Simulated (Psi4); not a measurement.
ClO (SMILES [O]Cl), doublet, at a GFN2-xTB geometry. Base run: R2SCAN/aug-cc-pVTZ in Psi4 1.11.

Psi4 was given this input:
```
memory 2 GB

molecule {
0 2
  Cl   -0.00000000   -0.00000000   -0.49281646
  O     0.00000000    0.00000000    1.04723499
}

set basis aug-cc-pvtz
set reference uks

energy('r2scan')
print_variables()
```

The base run was repeated with changes; each row names its change, and settings that it needs were set with it.

| change | ΔE vs base (mEh) | basis functions | orbitals kept | dipole (D) | SCF cycles |
|---|---|---|---|---|---|
| base | 0.000 | 96 | 96 | 1.25 | 10 |
| s_tolerance = 1e-6 (with s_orthogonalization canonical) | 0.000 | 96 | 96 | 1.25 | 10 |
| s_tolerance = 1e-3 (with s_orthogonalization canonical) | 0.388 | 96 | 95 | 1.25 | 10 |
| s_tolerance = 1e-5 (with s_orthogonalization canonical) | 0.000 | 96 | 96 | 1.25 | 10 |
| s_tolerance = 1e-4 (with s_orthogonalization canonical) | 0.000 | 96 | 96 | 1.25 | 10 |
| s_orthogonalization = symmetric | 0.000 | 96 | 96 | 1.25 | 10 |
| puream = off | -2.346 | 114 | 114 | 1.23 | 10 |
| s_tolerance = 1e-2 (with s_orthogonalization canonical) | 50.656 | 96 | 93 | 1.25 | 10 |
| s_orthogonalization = partialcholesky | 0.000 | 96 | 96 | 1.25 | 10 |

Open shells are given as the SCF converged; they aren't shown to be the lowest states, and a large step between rows can be another state.
